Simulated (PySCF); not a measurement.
MP2, SCS-MP2 and SOS-MP2 from spin components

System: C4H12O3Si (SMILES CO[Si](C)(OC)OC), singlet, geometry from GFN2-xTB. Level: MP2/STO-3G (PySCF). Sums are taken with unrounded values, so a last digit can differ.

Input for PySCF:
```python
from pyscf import gto, scf, mp

mol = gto.Mole()
mol.atom = '''
    C    -2.351200   -1.276742   -0.346431
    O    -1.499053   -0.171473   -0.464038
    Si    0.000320    0.003483    0.136743
    C     0.004785    0.052126    2.046433
    O     0.609654    1.364572   -0.508094
    C     0.076563    2.658524   -0.452345
    O     0.886091   -1.229137   -0.442674
    C     2.271942   -1.411141   -0.353817
    H    -1.836377   -2.192979   -0.637966
    H    -2.704837   -1.380188    0.682198
    H    -3.202708   -1.109507   -1.006855
    H    -0.722912    0.762195    2.430162
    H     0.976311    0.343143    2.436863
    H    -0.236240   -0.918406    2.471831
    H    -0.968744    2.658371   -0.763566
    H     0.659356    3.285626   -1.127836
    H     0.144734    3.057631    0.562497
    H     2.800228   -0.518704   -0.691453
    H     2.536044   -2.255737   -0.991076
    H     2.564595   -1.628515    0.676203
'''
mol.basis = 'sto-3g'
mol.charge = 0
mol.spin = 0
mol.verbose = 4
mol.build()

mf = scf.RHF(mol)
mf.kernel()

pt = mp.MP2(mf)
pt.kernel()
print('E(MP2) = %.10f' % pt.e_tot)
```

It gave an SCF energy of -663.828349 Eh, a same-spin correlation energy of -0.045811 Eh and an opposite-spin one of -0.296191 Eh.

**Question.** Work out the MP2, SCS-MP2 (6/5 and 1/3) and SOS-MP2 (1.3 and 0) correlation and total energies.

**Answer.** MP2: -0.296191 + (-0.045811) = -0.342003 Eh, total -664.170352 Eh, as the program printed. SCS-MP2: 1.2 × (-0.296191) + (-0.045811)/3 = -0.370700 Eh, total -664.199050 Eh. SOS-MP2: 1.3 × (-0.296191) = -0.385049 Eh, total -664.213398 Eh. Opposite spins carry 87 % of the MP2 correlation; same-spin pairs are already kept apart by exchange.
